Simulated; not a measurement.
`[CH3][Y]([NH2])[F]` + `BC(C)(C)Cl` → `[NH2][Y]([F])[Cl]` + `BC(C)(C)C`  (redistribution)

Computed with an electronic-structure code on PBE0-D4/def2-TZVP structures; ΔE is electronic, products minus reactants. CCSD(T)/CBS adds triple-zeta CCSD(T) − MP2 to the extrapolated MP2 energy (def2 sets, frozen cores). Functionals use def2-TZVPP. B3LYP here is the variant with VWN-RPA as its local correlation; programs differ in this. def2 core potentials past Kr. For Y outer-core shells are correlated without core-valence functions, which leaves a few kJ/mol of doubt a bond. One conformer a species, not always the lowest. Close contacts that the SMILES don't draw, and that count in the energies: Cl···B 2.09 Å in `BC(C)(C)Cl`.

`[CH3][Y]([NH2])[F]`:

Cartesian coordinates in Å:
```
C 1.501 -0.141 0.924
Y -0.550 -0.688 -0.130
N -1.575 0.871 -1.168
F -1.282 -2.553 -0.046
H 1.503 -0.362 2.001
H 2.354 -0.701 0.513
H 1.760 0.922 0.829
H -2.453 0.820 -1.673
H -1.259 1.831 -1.248
```

`BC(C)(C)Cl`:

```xyz
13

B     0.158   -1.616    0.153
C     0.033   -0.061    0.086
C     1.081    0.759   -0.605
C    -1.310    0.601    0.190
Cl    0.645   -0.483    1.843
H    -0.810   -2.264    0.421
H     1.163   -2.133   -0.236
H     0.789    0.849   -1.657
H     1.156    1.769   -0.194
H     2.058    0.278   -0.568
H    -1.243    1.610    0.605
H    -2.005    0.009    0.785
H    -1.717    0.682   -0.823
```

`[NH2][Y]([F])[Cl]`:

Cartesian coordinates in Å:
```
N 0.277 0.984 -0.629
Y -0.119 -0.801 0.438
F 1.211 -2.261 0.192
Cl -2.146 -0.916 1.867
H -0.286 1.827 -0.625
H 1.063 1.167 -1.243
```

`BC(C)(C)C`:

```xyz
16

B    -0.945    1.307   -0.292
C    -0.078    0.029   -0.111
C     0.482    0.361    1.296
C     1.084   -0.099   -1.091
C    -0.866   -1.274   -0.038
H    -0.464    2.309   -0.742
H    -2.071    1.340    0.121
H     1.139   -0.457    1.610
H    -0.307    0.454    2.047
H     1.077    1.279    1.301
H     1.754   -0.915   -0.799
H     0.727   -0.315   -2.102
H     1.672    0.821   -1.136
H    -1.297   -1.531   -1.010
H    -0.220   -2.105    0.266
H    -1.687   -1.204    0.680
```

```
             level  ΔE (kJ/mol)
           ωB97X-V       -246.4
           ωB97M-V       -238.9
               PBE       -217.5
              PBE0       -233.5
             B3LYP       -238.1
     HF/def2-TZVPP       -280.4
   CCSD/def2-TZVPP       -249.8
SCS-MP2/def2-QZVPP       -250.1
```

Question: What does CCSD(T)/CBS give? (An estimate is asked.)

Answer: Computed: -243.5 kJ/mol. The listed levels differ from it by -2.9, 4.6, 26.0, 10.0, 5.4, -36.9, -6.3, -6.6 kJ/mol.

Largest T1 diagnostic among the species: 0.013.

From PBE to PBE0 (25 % exact exchange), in def2-TZVPP and without D4, ΔE moves by −16.0 kJ/mol. In def2-TZVPP, CCSD(T) changes the Hartree–Fock value by +38.5 kJ/mol (the triples alone add +7.8 kJ/mol) and MP2 changes it by +35.7 kJ/mol.

CCSD(T)/CBS has its own doubt, a few kJ/mol and more with outer-core shells, so smaller differences from it don't rank the levels.

Wall-clock times of runs on species here (6 to 16 atoms): PBE0-D4/def2-TZVPP single point (4 runs), 2.1 to 3.8 s each; wB97X-V/def2-TZVPP single point (4 runs), 7.5 to 12 s each; wB97M-V/def2-TZVPP single point (4 runs), 11 to 17 s each; MP2/def2-QZVPP single point (4 runs), 12 to 43 s each; PBE0-D4/def2-TZVP vibrational analysis (3 runs), 70 s to 4.4 min each; CCSD(T)/def2-TZVPP single point (4 runs), 1.8 to 18 min each. They ran on 2 to 4 threads of Arm Neoverse V1 (where recorded). Some hosts were shared with other jobs. The program was a development build.
